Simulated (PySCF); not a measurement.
A survey of 33S NMR shifts

Level of theory: GFN2-xTB structure, PBE0/pcSseg-1 with gauge-including orbitals, in PySCF 2.14 (fast rotation and ring inversion assumed for equivalent nuclei, no solvent, a single conformation, no relativistic terms).

Shieldings were converted by a linear fit to measured shifts: 33S: δ = 158.28 − 0.937σ (rms 33.3 ppm, 20 shifts vs sulfate, solution or neat liquid). Occasional misses reach two or three times the rms, and more in compound classes unlike the fitted ones.

Problem. Give the 33S shifts of `C=C(C)[Si@H](S)N([SiH3])[SiH3]`.

Solution. 
| compound | environment | δ (ppm) |
| --- | --- | --- |
| C=C(C)[Si@H](S)N([SiH3])[SiH3] | sulfur bonded to Si, H | -506 |

Problem. Order these by 33S shift, lowest first.
A. CS/C(=C/C1CCC1)[SiH2]F
B. Fc1pcsc1C(F)(F)F
C. C[C@]([SiH3])(C(=S)CF)C1CC1
D. CC[C@]1(F)CC=C1[SiH2]SC
E. C/N=C(\C)CS
F. Cc1c(Cl)csc1C(=O)F

Solution. D (-530 ppm, sulfur bonded to C, Si), E (-478 ppm, thiol sulfur), A (-293 ppm, sulfide sulfur), F (-95 ppm, aromatic ring sulfur), B (-38 ppm, aromatic ring sulfur), C (540 ppm, thione sulfur).

Time and hardware: 7 timed runs behind this (PBE0/pcSseg-1 NMR shielding; inputs of 11 to 23 atoms) took 29 s to 2 min of wall time each (median 77 s), on one thread of various Arm Neoverse processors. The hosts were shared, so the times are rough.
